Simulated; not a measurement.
Ideal-gas functions of `N=C1C[SiH2]1` at 800 K and 1 bar, from a frequency run at PBE0-D4/def2-TZVP.

Molar mass 71.15 g/mol, point group Cs (symmetry number 1), electronic degeneracy 1, moments of inertia 37.269, 108.868, 136.587 u Å². Harmonic wavenumbers (cm⁻¹, unscaled): 155, 378, 421, 486, 608, 617, 688, 733, 868, 886, 954, 959, 1062, 1254, 1370, 1783, 2246, 2271, 3094, 3174, 3377.

Use S(trans) = R[1.5 ln M + 2.5 ln T − 1.1517]; rotational temperatures θ = 24.2544 K / I; S(rot) = R[ln(√π/σ · √(T³/θAθBθC)) + 1.5]; for each mode x = 1.438777 ν̃/T, S = R[x/(eˣ − 1) − ln(1 − e⁻ˣ)] and H = RT x/(eˣ − 1); 1 cm⁻¹ = 0.0119627 kJ/mol; R = 8.31446 J/(mol·K).

Problem. By hand: the entropy, in J/(mol·K).

Solution. Translation 182.6. Rotation: θ = 0.6508, 0.2228, 0.1776 K, giving 115.8. Vibration, mode by mode: 18.96, 11.68, 10.82, 9.69, 7.97, 7.86, 7.05, 6.59, 5.41, 5.27, 4.78, 4.74, 4.09, 3.12, 2.65, 1.47, 0.75, 0.72, 0.21, 0.19, 0.14, in all 114.2. Electronic 0.0. Sum 412.6 J/(mol·K).

Problem. By hand: H − E and G − E in kJ/mol, counted from the electronic energy.

Solution. Zero-point energy ½ × 27384 × 0.0119627 = 163.8; thermal vibration 51.0; translation, rotation and pV give 4 RT = 26.6. H − E = 241.4 kJ/mol, and G − E = 241.4 − 800 × 412.6/1000 = -88.7 kJ/mol.

Vibration gives 28 % of the entropy. The sum counts one conformer and one mirror image; others add a mixing term.

Wall times of runs on this molecule (9 atoms): PBE0-D4/def2-TZVP relaxation, 27 s; PBE0-D4/def2-TZVP vibrational analysis, 2.1 min. They ran on 2 threads of Arm Neoverse V1. The hosts were shared, so the times are rough. The program was a development build.
